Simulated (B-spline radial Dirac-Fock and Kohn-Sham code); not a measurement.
## Np: eigenvalues, ΔSCF and the reference

System: atomic neptunium, [Rn] 5f3 6d1 7s2 7p1 (an excited configuration).

The density-functional columns are spherical, spin-unpolarised Dirac-Kohn-Sham results without Breit or QED terms: −ε is minus the orbital energy of the initial state and ΔSCF the difference of two total energies. The reference in the last column comes from Dirac-Fock (average of configuration) total-energy differences with a finite nucleus, the Breit interaction including its frequency dependence, and self-energy and vacuum-polarisation corrections. All numbers are from a radial B-spline solver, in eV; a selection of levels is shown. For the 1s level of heavy atoms much of the gap between ΔSCF and the reference is the Breit and QED part, -764.5 eV here; for other levels the error of the functional can be larger.

| level | PBE −ε | PBE ΔSCF | Dirac-Fock |
| --- | --- | --- | --- |
| K | 118742.1 | 119528.3 | 118677.8 |
| L1 | 22276.3 | 22426.1 | 22447.2 |
| L2 | 21512.2 | 21709.8 | 21614.8 |
| L3 | 17473.7 | 17625.5 | 17623.9 |
| M1 | 5650.0 | 5694.9 | 5763.0 |
| M2 | 5297.0 | 5346.0 | 5387.0 |
| M3 | 4363.9 | 4405.5 | 4456.8 |
| M4 | 3798.1 | 3848.8 | 3866.9 |
| M5 | 3609.9 | 3658.1 | 3681.7 |
| N1 | 1455.3 | 1475.0 | 1523.0 |
| N2 | 1294.6 | 1314.5 | 1352.5 |
| N3 | 1050.0 | 1067.8 | 1106.5 |
| N4 | 792.5 | 810.5 | 834.7 |
| N5 | 747.6 | 765.1 | 789.6 |
| N6 | 409.1 | 427.3 | 430.2 |
| N7 | 397.3 | 415.3 | 418.8 |
| O1 | 331.3 | 341.0 | 357.8 |
| O2 | 268.2 | 277.6 | 288.9 |
| O3 | 209.4 | 218.0 | 230.6 |
| O4 | 116.4 | 124.3 | 126.3 |
| O5 | 107.6 | 115.3 | 117.5 |
| O6,7 | 9.91 | 15.62 | 13.53 |
| P1 | 55.08 | 60.39 | 63.65 |
| P2 | 36.29 | 41.23 | 40.91 |
| P3 | 26.11 | 30.60 | 30.37 |
| P4,5 | 4.88 | 8.24 | 7.40 |
| Q1 | 5.97 | 8.64 | 7.24 |
| Q2,3 | 2.13 | 4.10 | 3.75 |

Values without a named source are computed, but for edge energies of neutral atoms, which are taken from tables.
